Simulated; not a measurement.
Results of a calculation; reference values are marked as such.
Valence configurations of Fr (all share [Rn]). Level of theory: scalar-relativistic Kohn-Sham, BLYP, spin-unpolarised, spherical densities, point nucleus (a radial shooting solver on a logarithmic mesh with Libxc functionals). Energies are relative to 7s1; eigenvalues in eV.

\begin{tabular}{lrrrr}
valence & E (eV) & e(6d) & e(7p) & e(7s) \\ \hline
7s1 & 0.000 & - & - & -2.115 \\
7p1 & 1.701 & - & -1.115 & - \\
6d1 & 1.973 & -0.513 & - & - \\
\end{tabular}

NIST lists [Rn] 7s1 as the ground configuration; this level of theory agrees among the configurations tried. The energies are those of spherical spin-averaged densities, not of single terms. No valid solution was reached for [Rn] 5f1.

Run times: 4 timed runs behind this (1 unconverged or failed) lasted 0.13 to 1.3 s of wall time each, on one thread (processor not recorded).
